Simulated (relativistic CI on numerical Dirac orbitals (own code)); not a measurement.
Calculated at this level of theory: Dirac-Coulomb-Breit CI, separate exchange-only KLI orbitals for each configuration, QED by a radiative potential, unscaled Slater integrals (own radial code, finite nucleus).

Configurations in the expansion (outside the closed core 1s2): 2s2 2p5, 2s 2p6, 2s2 2p4 3s, 2p6 3s, 2s2 2p4 3p, 2p6 3p, 2s2 2p4 3d, 2p6 3d, 2s 2p5 3s, 2s 2p5 3p, 2s 2p5 3d, 2s2 2p4 4s, 2s2 2p4 4p, 2s2 2p4 4d, 2s2 2p4 4f, 2s2 2p3 3s2, 2s2 2p3 3s 3p, 2s2 2p4 5s, 2s2 2p3 3s 3d, 2s2 2p4 5p, 2s 2p5 4s, 2s2 2p3 3p2, 2s2 2p4 5d, 2s2 2p4 5f, 2s2 2p4 5g, 2s 2p5 4p, 2s2 2p3 3p 3d, 2s 2p5 4d, 2s 2p5 4f, 2s 2p4 3s2, 2s2 2p3 3d2, 2s 2p4 3s 3p, 2s 2p4 3s 3d, 2s 2p4 3p2, 2s 2p5 5s, 2s 2p4 3p 3d. Levels of other configurations are missing.

At this charge energies of transitions that change n are usually good to better than 1 %, and those within a shell (Δn = 0) to a few per cent.

Outline of the computed level scheme of At LXXVII. Lowest level of each configuration: 2s2 2p5 2P°_3/2 at 0.0 eV; 2s 2p6 2S_1/2 at 3265.4 eV; 2s2 2p4 3s 4P_5/2 at 11184.6 eV; 2s2 2p4 3p 4P°_3/2 at 11356.8 eV; 2s2 2p4 3d 4D_3/2 at 12286.9 eV; 2s 2p5 3s 4P°_5/2 at 14379.7 eV; 2s 2p5 3p 4P_3/2 at 14558.3 eV.

Some strong electric-dipole decays among the lowest 45 levels: 2s2 2p4 3d 2P_3/2 → 2s2 2p5 2P°_3/2 (3.6e+15 s⁻¹); 2s2 2p4 3d 2D_5/2 → 2s2 2p5 2P°_3/2 (3.0e+15 s⁻¹); 2s2 2p4 3d 2D_5/2 → 2s2 2p5 2P°_3/2 (1.8e+15 s⁻¹); 2s2 2p4 3d 2P_1/2 → 2s2 2p5 2P°_3/2 (1.4e+15 s⁻¹); 2s 2p5 3p 2P_1/2 → 2s2 2p5 2P°_3/2 (9.7e+14 s⁻¹); 2s 2p5 3p 2D_5/2 → 2s2 2p5 2P°_3/2 (9.2e+14 s⁻¹); 2s2 2p4 3d 4P_1/2 → 2s2 2p5 2P°_3/2 (7.0e+14 s⁻¹); 2s 2p5 3p 2D_3/2 → 2s2 2p5 2P°_3/2 (5.8e+14 s⁻¹).

LS names give the leading component of a level, which can be under half, so a name can repeat, a term be missing and a line seem to break the LS rules.

Time and hardware: the calculation behind this took 4.1 s (wall time) on one thread (processor not recorded).
